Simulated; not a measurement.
## Energy profile

The step: C₃H₁₀Cl₂HfN₂ ([CH3][NH][Hf]([Cl])([Cl])[N]([CH3])[CH3]) → C₂H₅Cl₂HfN ([CH3][N]1[CH2][Hf]1([Cl])[Cl]) + CH₅N ([CH3][NH2]) (still joined by a long Hf–N bond); bonds formed: Hf1–C6, N2–H7; bonds broken: C6–H7; bonds weakened to dative contacts: Hf1–N2 (atoms numbered as in the saddle structure below).

```xyz
18
angstrom
Hf 0.3813 -1.2649 0.0979
N 1.3592 0.0015 -1.4067
C 0.6878 0.4431 -2.6197
N -0.6800 -0.2379 1.3863
C -1.6042 -0.0779 2.4659
C -0.0862 0.9176 0.7431
H 0.8587 0.6598 -0.4092
Cl 2.1729 -2.3412 1.2056
Cl -1.0858 -2.6985 -1.0840
H 2.3602 -0.0901 -1.5225
H -0.3468 0.7095 -2.3806
H 1.1622 1.3319 -3.0464
H 0.6506 -0.3368 -3.3856
H -1.9542 -1.0530 2.8115
H -2.4786 0.5100 2.1567
H -1.1391 0.4409 3.3144
H -0.8211 1.5810 0.2663
H 0.5629 1.5052 1.4071
```

Electronic energies by CCSD(T) at an estimated basis limit (MP2 extrapolated from triple and quadruple zeta, plus CCSD(T) − MP2 in triple zeta), on PBE0-D4/def2-TZVP structures; C3H10Cl2HfN2, singlet; no counterpoise correction. Computed with an electronic-structure code (basis: def2-TZVPP and def2-QZVPP); correlated methods freeze the cores. Core potentials replace the inner electrons of the atoms past krypton. Extrapolation: Hartree–Fock as exp(−7.88 √X), correlation as X^−2.97.

Task: Give the profile in kJ/mol, counted from the start structure. (Judge from chemistry; the value comes from the calculation.)

Result: Computed:
| point | kJ/mol |
| --- | --- |
| start structure | 0.0 |
| saddle | 180.1 |
| end structure | 100.1 |
| separated: C2H5Cl2HfN (linked as [CH3][N]1[CH2][Hf]1([Cl])[Cl]; Hf1, N4, C5, C6, Cl8, Cl9, H14, H15, H16, H17, H18; singlet) + CH5N (linked as [CH3][NH2]; N2, C3, H7, H10, H11, H12, H13; singlet) | 257.4 |

No T1 diagnostic of these runs exceeds 0.015.

For scale, one of the runs: CCSD(T)/def2-TZVPP, 435 basis functions, launched by `dft run in.yaml --threads 4 --pin off --events-out ev --progress --plain --max-ram 66560MiB --backend cuda --devices 0, --max-vram 37GiB`. The run took 28 s on 4 CPU threads of an AMD EPYC 7R13 and a share of one NVIDIA H100 (shared host), with 1.1 GiB of host memory at its peak.
